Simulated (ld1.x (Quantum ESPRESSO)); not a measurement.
## Building the PAW potential for fluorine (F) (PBE, scalar-relativistic).

Input for ld1.x (Quantum ESPRESSO) 7.5:

```
&input
   title='F', zed=9., rel=1, dft='PBE', iswitch=3,
   config='[He] 2s2 2p4.5 3d-2',
   nld=3, rlderiv=1.70, eminld=-5.0, emaxld=5.0, deld=0.02
 /
 &inputp
   pseudotype=3, lpaw=.true., tm=.true., lloc=-1, rcloc=0.50,
   nlcc=.false.,
   which_augfun='GAUSS', rmatch_augfun=0.35,
   file_pseudopw='F.UPF', file_wfcaegen='ae.wfc', file_wfcncgen='nc.wfc', file_beta='beta', file_chi='chi', file_wfcusgen='us.wfc'
 /
5
2S  1  0   2.00   0.00  0.50  0.60  0.0
2S  1  0   0.00  -2.15  0.50  0.60  0.0
2P  2  1   4.50   0.00  1.15  1.35  0.0
2P  2  1   0.00   0.10  1.15  1.35  0.0
3D  3  2  -2.00  -0.10  1.35  1.55  0.0
 &test
   configts(1)='2s2 2p4.5'
 /
```

Command:

```bash
ld1.x < F.in > F.out
```

The program printed (shortened: banner, matrices, multipoles, cross overlaps and the repeated all-electron block are left out):

```
Program LD1 v.7.5

     !!!!!!!!!!!!!!!!!!! WARNING !!!!!!!!!!!!!!!!!!!!!!!
     Message from routine ld1_readin:
     US requires at least two energies per channel 3D
     !!!!!!!!!!!!!!!!!!!!!!!!!!!!!!!!!!!!!!!!!!!!!!!!!!!
     --------------------------- All-electron run ----------------------------

     F
     scalar relativistic calculation

     atomic number is  9.00
     dft =PBE   lsd =0 sic =0 latt =0  beta=0.20 tr2=1.0E-14
     Exchange-correlation= PBE
                           (   1   4   3   4   0   0   0)
     mesh =1105 r(mesh) =  99.76081 a.u. xmin = -7.00 dx = 0.01250
     1 Ry =  13.60569312 eV, c = 137.03599908

     n l     nl                  e(Ry)          e(Ha)          e(eV)
     1 0     1S 1( 2.00)       -49.4671       -24.7336      -673.0345
     2 0     2S 1( 2.00)        -2.8081        -1.4041       -38.2067
     2 1     2P 1( 4.50)        -1.4136        -0.7068       -19.2324

     final scf error:  5.2E-15 reached in  24 iterations

     Etot =    -198.934914 Ry,     -99.467457 Ha,   -2706.647395 eV

     Ekin =     198.797516 Ry,      99.398758 Ha,    2704.777993 eV
     Encl =    -471.498042 Ry,    -235.749021 Ha,   -6415.057665 eV
     Eh   =      93.720607 Ry,      46.860303 Ha,    1275.133813 eV
     Exc  =     -19.954995 Ry,      -9.977497 Ha,    -271.501536 eV

     normalization and overlap integrals

     s(1S/1S) =  1.000000  <r> =   0.1763  <r2> =    0.0420  r(max) =   0.1139
     s(2S/2S) =  1.000000  <r> =   0.9830  <r2> =    1.1713  r(max) =   0.7617
     s(2P/2P) =  1.000000  <r> =   1.0380  <r2> =    1.4106  r(max) =   0.6979

     ------------------------ End of All-electron run ------------------------

     --------------------- Generating PAW atomic setup --------------------

      Generating local potential from pseudized AE potential:
      Matching radius rcloc =   0.5000

      Local pseudo, rcloc= 0.498 Estimated cut-off energy=    94.61 Ry

      Computing core charge for PAW:

       r > 0.29 : true rho core
       r < 0.29 : rho core = a sin(br)/r    a=  18.54  b=   8.84

      Integrated core pseudo-charge :   0.91
      Wfc-us  2S rcutus= 0.593  Estimated cut-off energy=   118.82 Ry
      Wfc-us  2S rcutus= 0.593  Estimated cut-off energy=   119.66 Ry
      Wfc-us  2P rcutus= 1.354  Estimated cut-off energy=    43.30 Ry
      Wfc-us  2P rcutus= 1.354  Estimated cut-off energy=    60.07 Ry
      Wfc-us  3D rcutus= 1.534  Estimated cut-off energy=    43.30 Ry

     Required augmentation: GAUSS   radius:    0.350000
     Message from routine us2paw:
     GAUSS augmentation functions are ususally harder than BESSEL; use BESSEL instead unless you have discontinuity in local potential

     Estimated PAW energy =  -58.522355 Ryd

     ------------------- End of pseudopotential generation -------------------

     Computing logarithmic derivative in   1.70582
     Computing logarithmic derivative in   1.70582
     Computing the partial wave expansion
     R is outside the sphere for l=    0 j= 0.00
     R is outside the sphere for l=    0 j= 0.00
     R is outside the sphere for l=    1 j= 0.00
     R is outside the sphere for l=    1 j= 0.00
     R is outside the sphere for l=    2 j= 0.00

     ---------------------- Testing the pseudopotential ----------------------

     F
     scalar relativistic calculation

     atomic number is  9.00   valence charge is  7.00
     dft = SLA  PW   PBX  PBC   lsd =0 sic =0 latt =0  beta=0.20 tr2=1.0E-14
     mesh =1105 r(mesh) =  99.76081 xmin = -7.00 dx = 0.01250

     n l     nl             e AE (Ry)        e PS (Ry)    De AE-PS (Ry)
     1 0     2S   1( 2.00)       -2.80814       -2.80821        0.00007
     2 1     2P   1( 4.50)       -1.41356       -1.41356        0.00000

     eps = 1.4E-15  iter =  6

     Etot =    -198.934914 Ry,     -99.467457 Ha,   -2706.647395 eV
     Etotps =   -58.522503 Ry,     -29.261252 Ha,    -796.239222 eV

     Ekin =      49.860510 Ry,      24.930255 Ha,     678.386804 eV
     Encl =    -126.685537 Ry,     -63.342769 Ha,   -1723.644543 eV
     Ehrt =      38.257513 Ry,      19.128756 Ha,     520.519980 eV
     Ecxc =     -19.954989 Ry,      -9.977495 Ha,    -271.501463 eV

     ---------------------- End of pseudopotential test ----------------------
```

The ghost test of this file was not conclusive. Its overlap operator is not positive definite in a basis up to 400 Ry (lowest eigenvalue d -9.72), so the file is unfit for use: the generalised eigenproblem breaks down once the basis is large enough, and its test numbers describe a broken file.

Generation and configuration tests took about 2.3 s on one core of a shared server CPU.

Transferability test of the new file with ld1.x, input:

```
&input
   title='F', zed=9., rel=1, dft='PBE', iswitch=2,
   config='[He] 2s2 2p4.5 3d-2'
 /
 &test
   file_pseudo='F.UPF', nconf=8,
   configts(1)='2s2 2p4.5',
   configts(2)='2s2 2p5',
   configts(3)='2s2 2p4',
   configts(4)='2s2 2p3',
   configts(5)='2s2 2p1',
   configts(6)='2s1 2p5',
   configts(7)='2s1 2p6',
   configts(8)='2s2 2p5.3'
 /
```

```bash
ld1.x < F.test.in > F.test.out
```

Pseudopotential blocks of its output, shortened (energy terms left out; the distinct warnings before each block abridged to one line each):

```
     ---------------------- Testing the pseudopotential ----------------------

     n l     nl             e AE (Ry)        e PS (Ry)    De AE-PS (Ry)
     1 0     2S   1( 2.00)       -2.80814       -2.80821        0.00007
     2 1     2P   1( 4.50)       -1.41356       -1.41356        0.00000

     eps = 1.4E-15  iter =  6

     Etot =    -198.934914 Ry,     -99.467457 Ha,   -2706.647396 eV
     Etotps =   -58.522503 Ry,     -29.261252 Ha,    -796.239222 eV

     ---------------------- End of pseudopotential test ----------------------

          ---------------------- Testing the pseudopotential ----------------------

     n l     nl             e AE (Ry)        e PS (Ry)    De AE-PS (Ry)
     1 0     2S   1( 2.00)       -2.19758       -2.19793        0.00035
     2 1     2P   1( 5.00)       -0.81670       -0.81534       -0.00136

     eps = 6.7E-15  iter = 24

     Etot =    -199.489330 Ry,     -99.744665 Ha,   -2714.190600 eV
     Etotps =   -59.076622 Ry,     -29.538311 Ha,    -803.778396 eV
     dEtot_ae =      -0.554415 Ry
     dEtot_ps =      -0.554119 Ry,   Delta E=      -0.000296 Ry

     ---------------------- End of pseudopotential test ----------------------

          ---------------------- Testing the pseudopotential ----------------------

     n l     nl             e AE (Ry)        e PS (Ry)    De AE-PS (Ry)
     1 0     2S   1( 2.00)       -3.48292       -3.48365        0.00073
     2 1     2P   1( 4.00)       -2.08065       -2.08236        0.00171

     eps = 9.3E-15  iter = 29

     Etot =    -198.064175 Ry,     -99.032087 Ha,   -2694.800379 eV
     Etotps =   -57.651261 Ry,     -28.825631 Ha,    -784.385366 eV
     dEtot_ae =       0.870740 Ry
     dEtot_ps =       0.871242 Ry,   Delta E=      -0.000503 Ry

     ---------------------- End of pseudopotential test ----------------------

          ---------------------- Testing the pseudopotential ----------------------

     n l     nl             e AE (Ry)        e PS (Ry)    De AE-PS (Ry)
     1 0     2S   1( 2.00)       -4.99731       -5.00009        0.00277
     2 1     2P   1( 3.00)       -3.60167       -3.60727        0.00560  !

     eps = 5.4E-15  iter = 18

     Etot =    -195.242940 Ry,     -97.621470 Ha,   -2656.415526 eV
     Etotps =   -54.826167 Ry,     -27.413084 Ha,    -745.948009 eV
     dEtot_ae =       3.691974 Ry
     dEtot_ps =       3.696336 Ry,   Delta E=      -0.004362 Ry

     ---------------------- End of pseudopotential test ----------------------

          ---------------------- Testing the pseudopotential ----------------------

     n l     nl             e AE (Ry)        e PS (Ry)    De AE-PS (Ry)
     1 0     2S   1( 2.00)       -8.57765       -8.57918        0.00153
     2 1     2P   1( 1.00)       -7.29740       -7.32045        0.02305  !

     eps = 6.1E-15  iter = 16

     Etot =    -184.479831 Ry,     -92.239915 Ha,   -2509.975963 eV
     Etotps =   -44.038841 Ry,     -22.019421 Ha,    -599.178959 eV
     dEtot_ae =      14.455084 Ry
     dEtot_ps =      14.483662 Ry,   Delta E=      -0.028578 Ry

     ---------------------- End of pseudopotential test ----------------------

          Warning: n=1, l=0 expected 0 nodes, found 1
     ---------------------- Testing the pseudopotential ----------------------

     n l     nl             e AE (Ry)        e PS (Ry)    De AE-PS (Ry)
     1 0     2S   1( 1.00)       -3.49542       -3.49778        0.00235
     2 1     2P   1( 5.00)       -2.08974       -2.08326       -0.00648  !

     eps = 3.0E-15  iter = 26

     Etot =    -196.660171 Ry,     -98.330085 Ha,   -2675.697933 eV
     Etotps =   -56.244034 Ry,     -28.122017 Ha,    -765.239063 eV
     dEtot_ae =       2.274744 Ry
     dEtot_ps =       2.278470 Ry,   Delta E=      -0.003726 Ry

     ---------------------- End of pseudopotential test ----------------------

          Warning: n=2, l=1 expected 0 nodes, found 1
     ---------------------- Testing the pseudopotential ----------------------

     n l     nl             e AE (Ry)        e PS (Ry)    De AE-PS (Ry)
     1 0     2S   1( 1.00)       -2.23280       -2.23192       -0.00088
     2 1     2P   1( 6.00)       -0.84819       -0.84495       -0.00324

     eps = 9.8E-15  iter = 49

     Etot =    -198.106554 Ry,     -99.053277 Ha,   -2695.376983 eV
     Etotps =   -57.685670 Ry,     -28.842835 Ha,    -784.853529 eV
     dEtot_ae =       0.828360 Ry
     dEtot_ps =       0.836833 Ry,   Delta E=      -0.008473 Ry

     ---------------------- End of pseudopotential test ----------------------

          ---------------------- Testing the pseudopotential ----------------------

     n l     nl             e AE (Ry)        e PS (Ry)    De AE-PS (Ry)
     1 0     2S   1( 2.00)       -1.86725       -1.87370        0.00645  !
     2 1     2P   1( 5.30)       -0.49676       -0.49172       -0.00504  !

     eps = 8.9E-15  iter = 27

     Etot =    -199.685554 Ry,     -99.842777 Ha,   -2716.860368 eV
     Etotps =   -59.271727 Ry,     -29.635864 Ha,    -806.432929 eV
     dEtot_ae =      -0.750640 Ry
     dEtot_ps =      -0.749224 Ry,   Delta E=      -0.001416 Ry

     ---------------------- End of pseudopotential test ----------------------
```
